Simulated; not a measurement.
Species: Pd II. Configuration: [Kr] 4d9. Method: scalar-relativistic Kohn-Sham, BLYP, spin-polarised, spherical densities, point nucleus; open shells are filled with parallel spins first (spin-orbit coupling, left out, can overturn this in heavy ions); computed with a radial shooting solver on a logarithmic mesh with Libxc functionals.

Local quantities along the radius. ELF = 1/(1 + alpha^2) is the electron localisation function; alpha = (tau - tau_W)/tau_unif compares the Pauli kinetic energy density with that of the uniform gas (summed over spins); -r V(r) is the screened charge that the Kohn-Sham potential of spin up presents (atomic units); 4 pi r^2 rho is in e/bohr. tau is taken from the large components.

r (bohr),ELF,alpha,-r V(r),4 pi r^2 rho
0.001246,1.000,0.02235,45.77,1.707
0.001636,0.999,0.02249,45.68,2.748
0.00213,0.999,0.02318,45.57,4.317
0.002796,0.999,0.02462,45.42,6.777
0.00367,0.999,0.02709,45.22,10.44
0.004779,0.999,0.03096,44.97,15.49
0.006273,0.999,0.03743,44.63,22.54
0.008234,0.998,0.04831,44.20,31.42
0.01072,0.996,0.06694,43.66,41.16
0.01407,0.989,0.1036,42.96,50.72
0.01847,0.968,0.1811,42.07,57.29
0.02405,0.890,0.3513,41.01,58.57
0.03157,0.645,0.7422,39.66,54.82
0.04144,0.360,1.334,38.03,50.56
0.05396,0.336,1.405,36.16,52.84
0.07083,0.564,0.8796,33.94,63.81
0.09297,0.751,0.5765,31.36,73.60
0.1211,0.707,0.6435,28.54,69.05
0.1589,0.401,1.223,25.33,53.95
0.2086,0.336,1.405,21.93,49.51
0.2716,0.643,0.7448,18.62,57.66
0.3565,0.773,0.5416,15.26,53.47
0.4679,0.539,0.9245,12.18,31.08
0.6142,0.181,2.128,9.392,16.41
0.7997,0.546,0.9126,7.115,16.67
1.05,0.758,0.5651,5.023,16.07
1.378,0.628,0.7700,3.435,9.998
1.794,0.366,1.315,2.476,4.587
2.355,0.155,2.337,1.923,1.659
3.091,0.047,4.482,1.625,0.4699
4.025,0.009,10.76,1.469,0.09497
5.283,0.001,39.76,1.279,0.01014

On this mesh the ELF has minima near r = 0.047, 0.18, 0.61 bohr, which separate the shells, and maxima near 0.11 (0.76), 0.36 (0.77), 1.0 (0.76).

Run time: the run behind this took 0.2 s of wall time on one thread of Arm Neoverse V2. The host was shared with other jobs.
